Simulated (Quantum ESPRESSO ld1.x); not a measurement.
Question: Fr18+, 69 electrons, occupied as [Xe] 4f14 5d1 (the NIST ground configuration). Method: non-relativistic Kohn-Sham, LDA (Slater exchange, VWN5 correlation), spin-unpolarised, spherical densities, point nucleus; relativity is left out, which matters for an element this heavy; computed with ld1.x of Quantum ESPRESSO 7.5. Some entries of the table are withheld. Estimate them.

orbital  occ.  eigenvalue (eV)  r(max) (bohr)  <1/r> (bohr^-1)
1s          2       -89724.719          0.012            86.40
2s          2       -15666.620          0.063            20.44
2p          6       -15141.719          0.049            20.48
3s          2        -4127.751          0.170            8.001
3p          6        -3873.715          0.160            7.966
3d         10        -3398.378            (1)            7.912
4s          2        -1259.530          0.373            3.587
4p          6        -1144.853          0.370            3.510
4d         10              (2)          0.358            3.355
4f         14         -638.592          0.308            3.100
5s          2              (3)          0.760            1.722
5p          6         -468.028          0.785            1.652
5d          1         -387.516          0.837            1.509
6s          0         -277.782            (4)           0.9897
6p          0         -257.527           1.45           0.9506

Answer: 
(1) 3d r(max) (bohr): 0.125
(2) 4d eigenvalue (eV): -931.657
(3) 5s eigenvalue (eV): -513.379
(4) 6s r(max) (bohr): 1.39

Run time: the run behind this took 1.2 s (wall time) on one thread (processor not recorded).
